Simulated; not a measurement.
The numbers below are computed, except where a source is named.
Species: the nobelium ion No3+. Configuration: [Rn] 5f13.

Level of theory: Dirac Kohn-Sham, PBEsol, spin-unpolarised, spherical densities, finite nucleus; open shells fill j = l - 1/2 first; Fermi nuclear charge, rms radius 5.9 fm (estimated from 0.836 A^(1/3) + 0.57 fm) (a radial shooting solver on a logarithmic mesh with Libxc functionals).

Energy parts (hartree):
total: -36749.4829
kinetic: 47990.5069
electron-nucleus: -97566.3189
Hartree: 13400.0564
exchange-correlation: -573.7274

Orbitals (lengths in bohr, moments of r in powers of bohr; r(90%) holds 90 % of the orbital's charge):
| orbital | occ. | eigenvalue (hartree) | r(90%) |
|---|---|---|---|
| 1s1/2 | 2 | -5492.302 | 0.0218 |
| 2s1/2 | 2 | -1069.351 | 0.0765 |
| 2p1/2 | 2 | -1036.889 | 0.0654 |
| 2p3/2 | 4 | -798.6559 | 0.0810 |
| 3s1/2 | 2 | -279.2105 | 0.186 |
| 3p1/2 | 2 | -263.8997 | 0.178 |
| 3p3/2 | 4 | -207.5503 | 0.207 |
| 3d3/2 | 4 | -183.4522 | 0.184 |
| 3d5/2 | 6 | -172.7959 | 0.191 |
| 4s1/2 | 2 | -75.91941 | 0.387 |
| 4p1/2 | 2 | -68.71028 | 0.387 |
| 4p3/2 | 4 | -53.27431 | 0.441 |
| 4d3/2 | 4 | -41.90912 | 0.442 |
| 4d5/2 | 6 | -39.20134 | 0.458 |
| 4f5/2 | 6 | -24.21949 | 0.448 |
| 4f7/2 | 8 | -23.45827 | 0.455 |
| 5s1/2 | 2 | -18.41048 | 0.770 |
| 5p1/2 | 2 | -15.38243 | 0.797 |
| 5p3/2 | 4 | -11.30533 | 0.914 |
| 5d3/2 | 4 | -6.87578 | 1.02 |
| 5d5/2 | 6 | -6.27650 | 1.06 |
| 6s1/2 | 2 | -3.43733 | 1.70 |
| 6p1/2 | 2 | -2.51363 | 1.90 |
| 6p3/2 | 4 | -1.86306 | 2.27 |
| 5f5/2 | 6 | -1.38521 | 1.57 |
| 5f7/2 | 7 | -1.29461 | 1.63 |

The highest occupied level is 5f7/2 at -35.228 eV. Summed over all electrons, <r^2> = 47.05 bohr^2, which gives a Langevin (diamagnetic) susceptibility term of -37.3 x 10^-6 cm^3/mol.

Cost: the calculation behind this took 0.18 s (wall time) on one thread (processor not recorded).
